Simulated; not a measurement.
`BSC(=C)Cl` + NH₃ → `BN` + `C=C(S)Cl`  (ligand exchange at a B–S bond)

Computed with an electronic-structure code on PBE0-D4/def2-TZVP structures; ΔE is electronic, products minus reactants. CBS: MP2 limit from def2 TZ/QZ plus the TZ coupled-cluster correction, frozen cores. This one scheme is used for every species. One conformer a species, not always the lowest.

| level | ΔE (kJ/mol) |
| --- | --- |
| HF/def2-TZVPP | -61.4 |
| CCSD(T)/def2-TZVPP | -45.7 |

Task: What does CCSD(T)/CBS give? (Estimate.)

Result: the program gave: -43.8 kJ/mol. The listed levels differ from it by -17.6, -1.9 kJ/mol.

Task: What do rigid-rotor, harmonic-oscillator terms from PBE0-D4/def2-TZVP frequencies (298.15 K, 1 bar) make of the CCSD(T)/CBS value? (An estimate is asked.)

Result: the program gave: ΔZPE = -0.1 kJ/mol, ΔH = -46.1 kJ/mol, ΔS = 2 J/(mol·K), ΔG = -46.8 kJ/mol. Modes under 50 cm⁻¹ make the entropy rough.

Largest T1 diagnostic among the species: 0.014.

From BLYP to BHLYP (50 % exact exchange), in def2-TZVPP and without D4, ΔE moves by −3.7 kJ/mol. Leaving LDA and LC-ωPBE aside and taking each functional with its dispersion term where it has one, the values, not all of them listed here, spread over 17.0 kJ/mol, from CAM-B3LYP-D4 to revPBE-D4.

CCSD(T)/CBS has its own doubt, a few kJ/mol and more with outer-core shells, so smaller differences from it don't rank the levels.

Wall times of runs on species here (4 to 9 atoms): revPBE-D4/def2-TZVPP single point (4 runs), 0.55 to 1.7 s each; PBE0-D4/def2-TZVP vibrational analysis (4 runs), 7.5 to 94 s each. They ran on 2 to 4 threads of AMD EPYC 7R13 or Arm Neoverse V2 (where recorded). Some hosts were shared, and the program was a development build.
